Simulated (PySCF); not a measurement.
A geometry optimisation on `C=CCN[SiH3]`.

Computed with PBE0-D3(BJ)/def2-SVP geometry optimisation, gas phase (PySCF 2.14.0). Start geometry: GFN2-xTB. The input is one job of a driver script: a line of settings, then coordinates in Å.

Command:
```bash
OMP_NUM_THREADS=1 python probes_run.py task.json out
```

Input:
```
{"job": {"xc": "PBE0", "basis": "def2-SVP", "d3": "d3bj", "grid": 1, "shake": 0.01, "kind": "geom"}, "charge": 0, "multiplicity": 1}
C     -2.634670     0.075430     0.210530
C     -1.522380     0.422730    -0.377490
C     -0.317080    -0.444570    -0.416290
N      0.890580     0.289360     0.066600
Si     2.460510    -0.017540    -0.464620
H     -2.793240    -0.847960     0.688710
H     -3.495620     0.759850     0.211900
H     -1.376870     1.394600    -0.858940
H     -0.091410    -0.734190    -1.421050
H     -0.476620    -1.359780     0.186640
H      0.700590     0.636530     1.012540
H      3.011030    -1.334610    -0.098670
H      3.220270     1.045870     0.184240
H      2.417750     0.099200    -1.906900
```

Q: Estimate the output.

A: 
```
step   0  E = -463.40377961  max force = 0.055709
step   1  E = -463.41320429  max force = 0.006108
step   2  E = -463.41343839  max force = 0.002087
step   3  E = -463.41345509  max force = 0.004082
step   4  E = -463.41353389  max force = 0.001360
step   5  E = -463.41355782  max force = 0.000838
step   6  E = -463.41359187  max force = 0.000683
step   7  E = -463.41361977  max force = 0.000315
step   8  E = -463.41362417  max force = 0.000169
optimisation converged
```

Energies in Eh; «max force» is the largest Cartesian gradient component in Eh/bohr.

Q: How much energy does the optimisation release, in kcal/mol?

A: E(step 0) − E(last step) = 0.009845 Eh, which is 6.2 kcal/mol.

Q: Give the first gradient maximum in eV/Å.

A: With 1 Eh/bohr = 51.422 eV/Å, 2.865 eV/Å.

In short: final energy -463.41362 Eh after 8 steps; dipole 0.94 D.

Q: Give the final coordinates.

A: 0.067 Å rms from the input after alignment:
```
atom  x, y, z in Å
C1    -2.6749    0.1648    0.1317
C2    -1.4931    0.4704   -0.4043
C3    -0.3074   -0.4455   -0.4366
N4     0.8557    0.1691    0.1643
Si5    2.4868   -0.0622   -0.3650
H6    -2.8553   -0.8132    0.5912
H7    -3.5078    0.8728    0.1276
H8    -1.3283    1.4609   -0.8461
H9    -0.0638   -0.6737   -1.4909
H10   -0.5794   -1.4141    0.0296
H11    0.6947    0.4920    1.1122
H12    3.0892   -1.4066   -0.0649
H13    3.3301    0.9692    0.3102
H14    2.5281    0.1062   -1.8509
```

The run took 34 s of wall time on Arm Neoverse V2, one thread, no GPU, shared host with 32 logical CPUs at a one-minute load of 9.9, and the process peaked at 0.50 GiB of memory.
Labels such as C1 count atoms from 1, the log's own numbers from 0.
